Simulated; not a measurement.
Values are calculated unless marked as measured or tabulated.
All-electron atom: Ts I in [Rn] 5f14 6d10 7s2 7p5 (a chosen configuration; the ground configuration is not known). Level of theory: Dirac Kohn-Sham, BLYP, spin-unpolarised, spherical densities, point nucleus; open shells are shared between the two j in proportion to 2j + 1 (a radial shooting solver on a logarithmic mesh with Libxc functionals).

Unscreened Slater integrals over Kohn-Sham orbitals (cm^-1). Large and small components are both included.

integral,value
"F0(7p3/2,7p3/2)",62553
"F2(7p3/2,7p3/2)",33404
"F0(7p3/2,7p1/2)",71997
"G2(7p3/2,7p1/2)",29523
"F0(7p3/2,7s1/2)",74922
"G1(7p3/2,7s1/2)",27849
"F0(7p3/2,6d5/2)",78034
"F2(7p3/2,6d5/2)",24386
"G1(7p3/2,6d5/2)",8764.5
"G3(7p3/2,6d5/2)",7415.0
"F0(7p1/2,7p1/2)",89854
"F0(7p1/2,7s1/2)",96712
"G1(7p1/2,7s1/2)",64785
"F0(7p1/2,6d5/2)",105130
"G3(7p1/2,6d5/2)",24536
"F0(7s1/2,7s1/2)",105840
"F0(7s1/2,6d5/2)",118270
"G2(7s1/2,6d5/2)",42338
"F0(6d5/2,6d5/2)",141530
"F2(6d5/2,6d5/2)",76159
"F4(6d5/2,6d5/2)",51679

Time and hardware: the calculation behind this took 0.32 s of wall time on one thread (processor not recorded).
